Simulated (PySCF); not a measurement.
C3H9BO3, singlet, at a GFN2-xTB geometry; CCSD/STO-3G run with PySCF.

This input is right and runs as meant.

Input for PySCF:
```python
from pyscf import gto, scf, cc

mol = gto.M(
    atom='''
B    -0.00227492   -0.00958623    0.00215028
O     0.84032955    0.90906200    0.55714382
C     0.78727063    2.26912165    0.18676269
H    -0.14876939    2.72141152    0.52248313
H     1.63093697    2.76393147    0.66838089
H     0.85704070    2.38012666   -0.89715821
O     0.07925083   -1.31832532    0.38407448
C     1.01318219   -1.73635226    1.35509872
H     0.76270884   -1.31788518    2.33262732
H     0.96568486   -2.82484417    1.39499728
H     2.02158757   -1.41486489    1.08753294
O    -0.91074400    0.38583612   -0.93020591
C    -1.80540290   -0.51232238   -1.55099325
H    -1.69823125   -1.51781701   -1.14459220
H    -2.82310458   -0.15245611   -1.38495399
H    -1.59746993   -0.52493561   -2.62337675
''',
    basis='sto-3g',
    verbose=4,
)

mf = scf.RHF(mol)
mf.kernel()

mycc = cc.CCSD(mf)
mycc.kernel()
print('E(CCSD) = %.10f' % mycc.e_tot)
```

It converges to -363.91100 Eh.

Edit:
```diff
     basis='sto-3g',
+    max_memory=4,
 )
```

What does the program do after this edit?

max_memory was typed in GB, but PySCF reads MB. The program accepts it and gives the same energy as the correct input, -363.91100 Eh, so here the slip does no harm.

Edit:
```diff
+H     0.85704070    2.38012666   -0.89715821
```

What does the program do after this edit?

The line of atom 6 was pasted twice. The program stops before any SCF cycle: `RuntimeError: Electron number 57 and spin 0 are not consistent`.

Edit:
```diff
     atom='''
-B    -0.00227492   -0.00958623    0.00215028
-O     0.84032955    0.90906200    0.55714382
-C     0.78727063    2.26912165    0.18676269
-H    -0.14876939    2.72141152    0.52248313
-H     1.63093697    2.76393147    0.66838089
-H     0.85704070    2.38012666   -0.89715821
-O     0.07925083   -1.31832532    0.38407448
-C     1.01318219   -1.73635226    1.35509872
-H     0.76270884   -1.31788518    2.33262732
-H     0.96568486   -2.82484417    1.39499728
-H     2.02158757   -1.41486489    1.08753294
-O    -0.91074400    0.38583612   -0.93020591
-C    -1.80540290   -0.51232238   -1.55099325
-H    -1.69823125   -1.51781701   -1.14459220
-H    -2.82310458   -0.15245611   -1.38495399
-H    -1.59746993   -0.52493561   -2.62337675
+B    -0.00429898   -0.01811535    0.00406344
+O     1.58799270    1.71787821    1.05284923
+C     1.48772588    4.28801846    0.35293033
+H    -0.28113340    5.14272245    0.98735002
+H     3.08202420    5.22307351    1.26305683
+H     1.61957220    4.49778753   -1.69538331
+O     0.14976236   -2.49127380    0.72579558
+C     1.91463685   -3.28123023    2.56076545
+H     1.44131082   -2.49044205    4.40802679
+H     1.82487991   -5.33818183    2.63616280
+H     3.82024684   -2.67370715    2.05513941
+O    -1.72105673    0.72912460   -1.75783441
+C    -3.41171703   -0.96814899   -2.93095246
+H    -3.20919196   -2.86825846   -2.16296578
+H    -5.33489448   -0.28810029   -2.61718374
+H    -3.01878066   -0.99198454   -4.95746358
 ''',
```

What happens when this is run?

Coordinates in bohr were typed where the program reads ångström. The run doesn't converge: `CCSD not converged`.

Edit:
```diff
     basis='sto-3g',
+    spin=2,
 )
-mf = scf.RHF(mol)
+mf = scf.UHF(mol)
 mf.kernel()
```

Predict the outcome of the edited job.

The spin was typed as 2, another state of the same parity. The run ends without an error, but with the wrong result: -363.57693 Eh against -363.91100 Eh for the correct input (209.6 kcal/mol). Signs: electrons (alpha, beta) 29, 27 in place of 28, 28; <S^2> 2.01 in place of 0.00.
